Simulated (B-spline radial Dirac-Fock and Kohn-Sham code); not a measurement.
X-ray emission lines of Md²⁹⁺

System: mendelevium as Md²⁹⁺, configuration 1s2 2s2 2p6 3s2 3p6 3d10 4s2 4p6 4d10 4f14 5s2 5p6 5d4.

These are calculated numbers from a radial atomic solver; the model is Dirac-Fock ΔSCF + Breit + QED. A line energy is the difference of two single-hole energies; the list is a selection of electric-dipole transitions between resolved j subshells. Electron correlation is not included.

```
 line  energy (eV)  wavelength (Å)
 K-N3     144132.9        0.086021
 K-N2     143729.4        0.086262
 K-M3     139970.1        0.088579
 K-M2     138520.7        0.089506
 K-L3     124166.2        0.099853
 K-L2     118083.4         0.10500
L1-O3      28232.1         0.43916
L1-N3      27008.4         0.45906
L1-N2      26604.9         0.46602
L2-N4      26368.2         0.47020
L2-N1      25442.4         0.48731
L1-M3      22845.7         0.54270
L2-M4      22555.3         0.54969
L1-M2      21396.3         0.57947
L3-O1      20975.7         0.59108
L3-N5      20357.3         0.60904
L3-N4      20285.4         0.61120
L2-M1      20000.7         0.61990
L3-N1      19359.6         0.64043
L3-M5      16745.9         0.74039
L3-M4      16472.5         0.75267
L3-M1      13917.9         0.89082
M3-N5       4553.3          2.7229
M4-N6       4302.9          2.8814
M5-N7       4049.2          3.0619
M5-N6       4029.5          3.0769
M5-N3       3220.8          3.8495
M4-N2       3090.6          4.0116
```
